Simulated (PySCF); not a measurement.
Cl3Sn, doublet, at a GFN2-xTB geometry (such geometries of metal compounds can be far from the true shape) (the spin is typed, not shown lowest) (core potentials on Sn).

PySCF was given this input:
```python
from pyscf import gto, scf, dft

mol = gto.M(
    atom='''
Sn    0.080119    0.389525    0.243949
Cl    2.109205   -0.594521   -0.618155
Cl   -0.994678   -1.322626    1.563840
Cl   -1.350171    0.771484   -1.663180
''',
    basis='def2-svp',
    ecp={'Sn': 'def2-svp'},
    charge=0,
    spin=1,
    verbose=4,
)

mf = dft.UKS(mol)
mf.xc = 'wb97x_v'
mf.kernel()
```

Question: Give the <S^2> at the level PySCF with WB97X-V/def2-SVP.

Answer: 0.759

Question: What is the computed total energy (WB97X-V/def2-SVP)?

Answer: -1594.342085 Ha

Question: Predict the HOMO energy from WB97X-V/def2-SVP.

Answer: -10.05 eV

Question: Give the Mulliken (on the basis functions themselves) charges in atom order at the level WB97X-V/def2-SVP.

Answer: Sn1 0.81, Cl2 -0.27, Cl3 -0.27, Cl4 -0.27

These values belong to the state on which the SCF converged, which isn't shown to be the lowest.

Question: Roughly what does it cost on one core?

Answer: around 2.5 core-minutes (rough).
